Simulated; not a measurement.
## Molecular dynamics of H₄OSn

The input (input.yaml):

```yaml
crystal:
  periodic: [false, false, false]
  atoms:
    - { symbol: Sn, position_ang: [-0.063897, -0.037037, -0.008413] }
    - { symbol: H, position_ang: [0.075191, -0.065253, 1.702937] }
    - { symbol: O, position_ang: [1.758098, -0.038821, -0.812685] }
    - { symbol: H, position_ang: [2.262341, -0.824402, -0.573814] }
    - { symbol: H, position_ang: [-0.729896, 1.424877, -0.580712] }
    - { symbol: H, position_ang: [-0.927937, -1.411465, -0.568113] }
basis:
  gaussian: { orbitals: def2-SVP }
hamiltonian:
  xc: pbe0
  dispersion: d4
md:
  timestep: 0.5
  n_steps: 250
  ensemble: nve
  temperature: 500.0
  initial_velocities: maxwell_boltzmann
  seed: 674239
  masses: [{ species: H, mass: 3.016 }]
```

Launched with:

```bash
$ dft run input.yaml --threads 1 --pin off --max-ram 2048MiB --backend cpu --events-out ev --progress --plain --runs-dir out
```

It starts from a relaxed structure.

Output, in part (one step line in 3, the closing report, with atoms numbered from 0):

```
md step     0: t =     0.00 fs  T =   500.0 K  F+E_penalty+E_count = -7939.20172556 eV  E_kin = 0.258520 eV  conserved = -7938.94320556 eV  (22 SCF iters)
md step     3: t =     1.50 fs  T =   479.2 K  F+E_penalty+E_count = -7939.19090584 eV  E_kin = 0.247786 eV  conserved = -7938.94311948 eV  (28 SCF iters)
md step     6: t =     3.00 fs  T =   433.3 K  F+E_penalty+E_count = -7939.16708179 eV  E_kin = 0.224048 eV  conserved = -7938.94303356 eV  (27 SCF iters)
md step     9: t =     4.50 fs  T =   382.7 K  F+E_penalty+E_count = -7939.14093479 eV  E_kin = 0.197893 eV  conserved = -7938.94304177 eV  (28 SCF iters)
md step    12: t =     6.00 fs  T =   328.5 K  F+E_penalty+E_count = -7939.11292535 eV  E_kin = 0.169873 eV  conserved = -7938.94305256 eV  (28 SCF iters)
md step    15: t =     7.50 fs  T =   271.1 K  F+E_penalty+E_count = -7939.08315337 eV  E_kin = 0.140162 eV  conserved = -7938.94299162 eV  (28 SCF iters)
md step    18: t =     9.00 fs  T =   226.7 K  F+E_penalty+E_count = -7939.06015067 eV  E_kin = 0.117229 eV  conserved = -7938.94292141 eV  (21 SCF iters)
md step    21: t =    10.50 fs  T =   213.4 K  F+E_penalty+E_count = -7939.05328105 eV  E_kin = 0.110355 eV  conserved = -7938.94292627 eV  (22 SCF iters)
md step    24: t =    12.00 fs  T =   229.6 K  F+E_penalty+E_count = -7939.06174125 eV  E_kin = 0.118729 eV  conserved = -7938.94301236 eV  (29 SCF iters)
md step    27: t =    13.50 fs  T =   253.1 K  F+E_penalty+E_count = -7939.07397395 eV  E_kin = 0.130878 eV  conserved = -7938.94309620 eV  (28 SCF iters)
md step    30: t =    15.00 fs  T =   262.8 K  F+E_penalty+E_count = -7939.07894925 eV  E_kin = 0.135863 eV  conserved = -7938.94308650 eV  (28 SCF iters)
md step    33: t =    16.50 fs  T =   260.1 K  F+E_penalty+E_count = -7939.07748274 eV  E_kin = 0.134457 eV  conserved = -7938.94302610 eV  (28 SCF iters)
md step    36: t =    18.00 fs  T =   258.3 K  F+E_penalty+E_count = -7939.07659190 eV  E_kin = 0.133550 eV  conserved = -7938.94304161 eV  (25 SCF iters)
md step    39: t =    19.50 fs  T =   254.8 K  F+E_penalty+E_count = -7939.07485594 eV  E_kin = 0.131760 eV  conserved = -7938.94309609 eV  (28 SCF iters)
md step    42: t =    21.00 fs  T =   239.1 K  F+E_penalty+E_count = -7939.06668293 eV  E_kin = 0.123620 eV  conserved = -7938.94306246 eV  (27 SCF iters)
md step    45: t =    22.50 fs  T =   220.9 K  F+E_penalty+E_count = -7939.05716912 eV  E_kin = 0.114205 eV  conserved = -7938.94296387 eV  (28 SCF iters)
md step    48: t =    24.00 fs  T =   225.5 K  F+E_penalty+E_count = -7939.05950680 eV  E_kin = 0.116586 eV  conserved = -7938.94292126 eV  (28 SCF iters)
md step    51: t =    25.50 fs  T =   263.8 K  F+E_penalty+E_count = -7939.07938500 eV  E_kin = 0.136391 eV  conserved = -7938.94299365 eV  (27 SCF iters)
md step    54: t =    27.00 fs  T =   316.7 K  F+E_penalty+E_count = -7939.10687928 eV  E_kin = 0.163758 eV  conserved = -7938.94312176 eV  (27 SCF iters)
md step    57: t =    28.50 fs  T =   350.5 K  F+E_penalty+E_count = -7939.12441769 eV  E_kin = 0.181242 eV  conserved = -7938.94317594 eV  (28 SCF iters)
md step    60: t =    30.00 fs  T =   349.4 K  F+E_penalty+E_count = -7939.12377936 eV  E_kin = 0.180673 eV  conserved = -7938.94310620 eV  (22 SCF iters)
md step    63: t =    31.50 fs  T =   327.1 K  F+E_penalty+E_count = -7939.11216222 eV  E_kin = 0.169122 eV  conserved = -7938.94304024 eV  (22 SCF iters)
md step    66: t =    33.00 fs  T =   298.2 K  F+E_penalty+E_count = -7939.09725617 eV  E_kin = 0.154191 eV  conserved = -7938.94306549 eV  (23 SCF iters)
md step    69: t =    34.50 fs  T =   259.4 K  F+E_penalty+E_count = -7939.07717991 eV  E_kin = 0.134110 eV  conserved = -7938.94306991 eV  (28 SCF iters)
md step    72: t =    36.00 fs  T =   212.3 K  F+E_penalty+E_count = -7939.05275678 eV  E_kin = 0.109771 eV  conserved = -7938.94298533 eV  (29 SCF iters)
md step    75: t =    37.50 fs  T =   179.2 K  F+E_penalty+E_count = -7939.03555187 eV  E_kin = 0.092652 eV  conserved = -7938.94289943 eV  (24 SCF iters)
md step    78: t =    39.00 fs  T =   182.1 K  F+E_penalty+E_count = -7939.03705265 eV  E_kin = 0.094145 eV  conserved = -7938.94290722 eV  (21 SCF iters)
md step    81: t =    40.50 fs  T =   218.9 K  F+E_penalty+E_count = -7939.05617391 eV  E_kin = 0.113174 eV  conserved = -7938.94299960 eV  (29 SCF iters)
md step    84: t =    42.00 fs  T =   266.0 K  F+E_penalty+E_count = -7939.08060230 eV  E_kin = 0.137533 eV  conserved = -7938.94306904 eV  (29 SCF iters)
md step    87: t =    43.50 fs  T =   305.3 K  F+E_penalty+E_count = -7939.10091829 eV  E_kin = 0.157877 eV  conserved = -7938.94304107 eV  (23 SCF iters)
md step    90: t =    45.00 fs  T =   341.2 K  F+E_penalty+E_count = -7939.11944428 eV  E_kin = 0.176427 eV  conserved = -7938.94301739 eV  (22 SCF iters)
md step    93: t =    46.50 fs  T =   377.1 K  F+E_penalty+E_count = -7939.13808977 eV  E_kin = 0.194989 eV  conserved = -7938.94310081 eV  (22 SCF iters)
md step    96: t =    48.00 fs  T =   394.3 K  F+E_penalty+E_count = -7939.14702255 eV  E_kin = 0.203855 eV  conserved = -7938.94316719 eV  (22 SCF iters)
md step    99: t =    49.50 fs  T =   378.8 K  F+E_penalty+E_count = -7939.13897414 eV  E_kin = 0.195875 eV  conserved = -7938.94309956 eV  (22 SCF iters)
md step   102: t =    51.00 fs  T =   348.9 K  F+E_penalty+E_count = -7939.12335015 eV  E_kin = 0.180374 eV  conserved = -7938.94297614 eV  (22 SCF iters)
md step   105: t =    52.50 fs  T =   336.3 K  F+E_penalty+E_count = -7939.11678413 eV  E_kin = 0.173856 eV  conserved = -7938.94292862 eV  (22 SCF iters)
md step   108: t =    54.00 fs  T =   353.5 K  F+E_penalty+E_count = -7939.12577783 eV  E_kin = 0.182782 eV  conserved = -7938.94299565 eV  (22 SCF iters)
md step   111: t =    55.50 fs  T =   383.5 K  F+E_penalty+E_count = -7939.14140287 eV  E_kin = 0.198307 eV  conserved = -7938.94309555 eV  (22 SCF iters)
md step   114: t =    57.00 fs  T =   400.5 K  F+E_penalty+E_count = -7939.15019687 eV  E_kin = 0.207083 eV  conserved = -7938.94311392 eV  (23 SCF iters)
md step   117: t =    58.50 fs  T =   397.6 K  F+E_penalty+E_count = -7939.14865587 eV  E_kin = 0.205589 eV  conserved = -7938.94306723 eV  (23 SCF iters)
md step   120: t =    60.00 fs  T =   383.4 K  F+E_penalty+E_count = -7939.14128620 eV  E_kin = 0.198209 eV  conserved = -7938.94307768 eV  (23 SCF iters)
md step   123: t =    61.50 fs  T =   355.2 K  F+E_penalty+E_count = -7939.12677525 eV  E_kin = 0.183650 eV  conserved = -7938.94312502 eV  (23 SCF iters)
md step   126: t =    63.00 fs  T =   303.8 K  F+E_penalty+E_count = -7939.10016174 eV  E_kin = 0.157071 eV  conserved = -7938.94309066 eV  (23 SCF iters)
md step   129: t =    64.50 fs  T =   239.0 K  F+E_penalty+E_count = -7939.06656922 eV  E_kin = 0.123586 eV  conserved = -7938.94298343 eV  (23 SCF iters)
md step   132: t =    66.00 fs  T =   188.6 K  F+E_penalty+E_count = -7939.04040389 eV  E_kin = 0.097497 eV  conserved = -7938.94290693 eV  (22 SCF iters)
md step   135: t =    67.50 fs  T =   172.5 K  F+E_penalty+E_count = -7939.03209565 eV  E_kin = 0.089174 eV  conserved = -7938.94292139 eV  (22 SCF iters)
md step   138: t =    69.00 fs  T =   187.5 K  F+E_penalty+E_count = -7939.03992284 eV  E_kin = 0.096932 eV  conserved = -7938.94299116 eV  (21 SCF iters)
md step   141: t =    70.50 fs  T =   216.1 K  F+E_penalty+E_count = -7939.05475745 eV  E_kin = 0.111735 eV  conserved = -7938.94302244 eV  (22 SCF iters)
md step   144: t =    72.00 fs  T =   249.8 K  F+E_penalty+E_count = -7939.07213440 eV  E_kin = 0.129145 eV  conserved = -7938.94298988 eV  (22 SCF iters)
md step   147: t =    73.50 fs  T =   293.7 K  F+E_penalty+E_count = -7939.09487891 eV  E_kin = 0.151871 eV  conserved = -7938.94300838 eV  (22 SCF iters)
md step   150: t =    75.00 fs  T =   341.5 K  F+E_penalty+E_count = -7939.11968159 eV  E_kin = 0.176557 eV  conserved = -7938.94312473 eV  (22 SCF iters)
md step   153: t =    76.50 fs  T =   366.0 K  F+E_penalty+E_count = -7939.13240612 eV  E_kin = 0.189211 eV  conserved = -7938.94319485 eV  (22 SCF iters)
md step   156: t =    78.00 fs  T =   352.1 K  F+E_penalty+E_count = -7939.12518754 eV  E_kin = 0.182058 eV  conserved = -7938.94312936 eV  (22 SCF iters)
md step   159: t =    79.50 fs  T =   318.2 K  F+E_penalty+E_count = -7939.10750506 eV  E_kin = 0.164497 eV  conserved = -7938.94300855 eV  (22 SCF iters)
md step   162: t =    81.00 fs  T =   296.1 K  F+E_penalty+E_count = -7939.09604730 eV  E_kin = 0.153098 eV  conserved = -7938.94294976 eV  (22 SCF iters)
md step   165: t =    82.50 fs  T =   301.5 K  F+E_penalty+E_count = -7939.09887157 eV  E_kin = 0.155881 eV  conserved = -7938.94299093 eV  (22 SCF iters)
md step   168: t =    84.00 fs  T =   323.5 K  F+E_penalty+E_count = -7939.11033803 eV  E_kin = 0.167279 eV  conserved = -7938.94305879 eV  (22 SCF iters)
md step   171: t =    85.50 fs  T =   344.0 K  F+E_penalty+E_count = -7939.12090066 eV  E_kin = 0.177847 eV  conserved = -7938.94305398 eV  (22 SCF iters)
md step   174: t =    87.00 fs  T =   360.6 K  F+E_penalty+E_count = -7939.12944765 eV  E_kin = 0.186428 eV  conserved = -7938.94301970 eV  (22 SCF iters)
md step   177: t =    88.50 fs  T =   377.6 K  F+E_penalty+E_count = -7939.13831055 eV  E_kin = 0.195236 eV  conserved = -7938.94307502 eV  (22 SCF iters)
md step   180: t =    90.00 fs  T =   381.4 K  F+E_penalty+E_count = -7939.14036933 eV  E_kin = 0.197219 eV  conserved = -7938.94314987 eV  (27 SCF iters)
md step   183: t =    91.50 fs  T =   356.0 K  F+E_penalty+E_count = -7939.12717253 eV  E_kin = 0.184062 eV  conserved = -7938.94311055 eV  (29 SCF iters)
md step   186: t =    93.00 fs  T =   312.2 K  F+E_penalty+E_count = -7939.10442550 eV  E_kin = 0.161427 eV  conserved = -7938.94299888 eV  (28 SCF iters)
md step   189: t =    94.50 fs  T =   278.8 K  F+E_penalty+E_count = -7939.08711048 eV  E_kin = 0.144173 eV  conserved = -7938.94293725 eV  (27 SCF iters)
md step   192: t =    96.00 fs  T =   272.0 K  F+E_penalty+E_count = -7939.08361657 eV  E_kin = 0.140647 eV  conserved = -7938.94296997 eV  (28 SCF iters)
md step   195: t =    97.50 fs  T =   283.7 K  F+E_penalty+E_count = -7939.08970735 eV  E_kin = 0.146681 eV  conserved = -7938.94302626 eV  (24 SCF iters)
md step   198: t =    99.00 fs  T =   299.5 K  F+E_penalty+E_count = -7939.09784601 eV  E_kin = 0.154839 eV  conserved = -7938.94300667 eV  (28 SCF iters)
md step   201: t =   100.50 fs  T =   322.1 K  F+E_penalty+E_count = -7939.10950052 eV  E_kin = 0.166548 eV  conserved = -7938.94295225 eV  (28 SCF iters)
md step   204: t =   102.00 fs  T =   361.5 K  F+E_penalty+E_count = -7939.12993366 eV  E_kin = 0.186925 eV  conserved = -7938.94300860 eV  (27 SCF iters)
md step   207: t =   103.50 fs  T =   403.4 K  F+E_penalty+E_count = -7939.15171588 eV  E_kin = 0.208577 eV  conserved = -7938.94313877 eV  (27 SCF iters)
md step   210: t =   105.00 fs  T =   417.9 K  F+E_penalty+E_count = -7939.15926643 eV  E_kin = 0.216089 eV  conserved = -7938.94317716 eV  (27 SCF iters)
md step   213: t =   106.50 fs  T =   397.2 K  F+E_penalty+E_count = -7939.14847101 eV  E_kin = 0.205366 eV  conserved = -7938.94310503 eV  (24 SCF iters)
md step   216: t =   108.00 fs  T =   360.8 K  F+E_penalty+E_count = -7939.12955387 eV  E_kin = 0.186532 eV  conserved = -7938.94302218 eV  (28 SCF iters)
md step   219: t =   109.50 fs  T =   331.2 K  F+E_penalty+E_count = -7939.11422695 eV  E_kin = 0.171228 eV  conserved = -7938.94299937 eV  (28 SCF iters)
md step   222: t =   111.00 fs  T =   314.9 K  F+E_penalty+E_count = -7939.10584760 eV  E_kin = 0.162824 eV  conserved = -7938.94302345 eV  (23 SCF iters)
md step   225: t =   112.50 fs  T =   305.9 K  F+E_penalty+E_count = -7939.10118995 eV  E_kin = 0.158168 eV  conserved = -7938.94302156 eV  (22 SCF iters)
md step   228: t =   114.00 fs  T =   303.4 K  F+E_penalty+E_count = -7939.09984738 eV  E_kin = 0.156873 eV  conserved = -7938.94297423 eV  (22 SCF iters)
md step   231: t =   115.50 fs  T =   316.0 K  F+E_penalty+E_count = -7939.10639296 eV  E_kin = 0.163409 eV  conserved = -7938.94298427 eV  (22 SCF iters)
md step   234: t =   117.00 fs  T =   339.3 K  F+E_penalty+E_count = -7939.11851191 eV  E_kin = 0.175422 eV  conserved = -7938.94308974 eV  (22 SCF iters)
md step   237: t =   118.50 fs  T =   348.1 K  F+E_penalty+E_count = -7939.12313870 eV  E_kin = 0.179982 eV  conserved = -7938.94315641 eV  (22 SCF iters)
md step   240: t =   120.00 fs  T =   327.0 K  F+E_penalty+E_count = -7939.11216302 eV  E_kin = 0.169056 eV  conserved = -7938.94310652 eV  (23 SCF iters)
md step   243: t =   121.50 fs  T =   288.4 K  F+E_penalty+E_count = -7939.09213495 eV  E_kin = 0.149120 eV  conserved = -7938.94301508 eV  (23 SCF iters)
md step   246: t =   123.00 fs  T =   255.7 K  F+E_penalty+E_count = -7939.07520294 eV  E_kin = 0.132226 eV  conserved = -7938.94297686 eV  (23 SCF iters)
md step   249: t =   124.50 fs  T =   239.1 K  F+E_penalty+E_count = -7939.06660763 eV  E_kin = 0.123601 eV  conserved = -7938.94300632 eV  (29 SCF iters)
md step   250: t =   125.00 fs  T =   236.1 K  F+E_penalty+E_count = -7939.06508034 eV  E_kin = 0.122060 eV  conserved = -7938.94301999 eV  (25 SCF iters)
Total energy: -7939.06510829 eV, -291.7552614381 hartree
Atom 0 at    -0.064022    -0.030668    -0.004176 Å, force     0.289410    -0.737984     0.482311 eV/Å
Atom 1 at    -0.057745     0.349450     1.738018 Å, force     0.059787    -0.127995    -0.876798 eV/Å
Atom 2 at     1.837789    -0.329046    -0.686675 Å, force    -0.961563     0.872549    -0.068994 eV/Å
Atom 3 at     1.897584     0.411883    -1.319642 Å, force     0.428917    -0.476376     0.216453 eV/Å
Atom 4 at    -0.744292     1.227305    -0.966701 Å, force     0.051040    -0.039613     0.103761 eV/Å
Atom 5 at    -0.833646    -1.576021    -0.306596 Å, force     0.132409     0.509420     0.143267 eV/Å
Dipole moment:    -0.323725     0.302777    -0.057663 e Å
```

All steps were run. The conserved energy stayed within 0.053 meV per atom of its start (net change 0.031 meV per atom), so the integration is sound. A run of 0.12 ps of so small a system gives no equilibrium averages.

The same pairs are bonded in the first frame and the last. Pairs count as bonded within 1.25 times the sum of covalent radii (0.12 Å more for H–H).

Last frame:

```xyz
6
Properties=species:S:1:pos:R:3
Sn -0.064 -0.031 -0.004
H -0.058 0.349 1.738
O 1.838 -0.329 -0.687
H 1.898 0.412 -1.320
H -0.744 1.227 -0.967
H -0.834 -1.576 -0.307
```

Time of the run: 7.2 min on 1 thread of Intel(R) Xeon(R) Platinum 8375C CPU @ 2.90GHz (Ice Lake), with other jobs on the host, peak memory 0.13 GiB.
